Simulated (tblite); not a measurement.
Compound: C7H11F.
Cartesian coordinates in Å at the GFN2-xTB level; atoms count from 1:
```xyz
19
C7H11F angstrom
C     -1.5773    1.3843   -1.6242
C     -1.0387    0.6771   -0.8232
C     -0.4063   -0.1900    0.1630
C     -0.1447   -1.5630   -0.4684
C     -1.3587   -0.3476    1.3563
C      0.9016    0.4570    0.6552
C      1.9078    0.7089   -0.4592
F      2.9672    1.4406    0.0275
H     -2.0484    2.0045   -2.3272
H      0.4127   -1.4667   -1.3967
H     -1.0893   -2.0543   -0.6914
H      0.4191   -2.1899    0.2193
H     -2.3063   -0.7710    1.0316
H     -0.9193   -1.0078    2.1008
H     -1.5559    0.6169    1.8185
H      0.6715    1.4181    1.1218
H      1.3577   -0.1847    1.4126
H      1.4631    1.2954   -1.2702
H      2.3342   -0.2185   -0.8536
```

Calculated harmonic vibrations of the isolated species, GFN2-xTB (tblite), most abundant isotopes, no scaling. This tight-binding method is rough: wavenumbers can miss measured ones by several per cent, in bad cases by 10 to 20. One conformer, not necessarily the lowest.

Harmonic wavenumbers (cm⁻¹): 71.4, 88.7, 139.5, 159.9, 198.3, 207.3, 235.9, 320.9, 358.0, 376.8, 391.0, 485.5, 530.6, 671.0, 676.3, 760.5, 804.5, 938.8, 963.3, 969.2, 1006.1, 1032.5, 1040.3, 1087.1, 1172.6, 1182.5, 1224.8, 1251.1, 1284.7, 1295.6, 1353.3, 1402.0, 1416.9, 1453.6, 1477.3, 1488.6, 1495.2, 1495.9, 1509.8, 2288.7, 2944.0, 2952.6, 2978.0, 2987.6, 3029.2, 3034.0, 3035.5, 3040.5, 3044.9, 3048.8, 3393.0.

A = 2685, B = 1318, C = 1121 MHz; mass 114.084 u (most abundant isotopes); point group C1, symmetry number 1.

Question: What is the zero-point energy?

Answer: Half the sum of the wavenumbers: 34897 cm⁻¹ = 417.46 kJ/mol.

Question: Entropy at 350 K, 1 bar (ideal gas, RRHO, classical rotation)?

Answer: Translation 171.27, rotation 122.43, vibration 134.79: S = 428.5 J/(mol K).

Question: And Cp and H(350 K) − H(0)?

Answer: Cp = 176.95 J/(mol K), of which vibrations give 143.69 (their classical limit is 51 R = 424.0); H(350 K) − H(0) = 37.22 kJ/mol without the zero-point energy, 25.58 from vibrations.

Question: How do the functions run with temperature in this model?

Answer: 
```tsv
T (K)	S (J/(mol K))	Cp (J/(mol K))	H − H(0) (kJ/mol)	G − H(0) (kJ/mol)	ln q(vib)
50	236.8	50.7	1.95	-9.89	0.25
100	280.4	77.5	5.17	-22.87	1.19
298.15	401.8	156.7	28.57	-91.22	6.11
373.15	440.1	185.8	41.42	-122.80	8.00
500	500.8	229.7	67.86	-182.53	11.16
750	606.9	293.4	133.80	-321.34	17.16
1000	697.5	336.4	212.86	-484.68	22.77
```

q(vib) and H(0) count from the zero-point level.

Question: Which modes carry the vibrational entropy at 350 K?

Answer: 71.4 cm⁻¹: 18.54; 88.7 cm⁻¹: 16.75; 139.5 cm⁻¹: 13.05; 159.9 cm⁻¹: 11.95; 198.3 cm⁻¹: 10.24; 207.3 cm⁻¹: 9.89 J/(mol K); the other 45 give 54.37 together.

Hindered rotation and anharmonicity are outside this model. Other conformers, if any are populated, would add a mixing term that is left out. The structure is chiral; the term R ln 2 for an equal mix with its mirror image is left out.

The GFN2-xTB harmonic vibrations run behind this (19 atoms in its input) needed 0.51 s on one thread of Arm Neoverse V2, with a peak memory of 0.18 GiB. The host was shared with other jobs, which can slow a run.
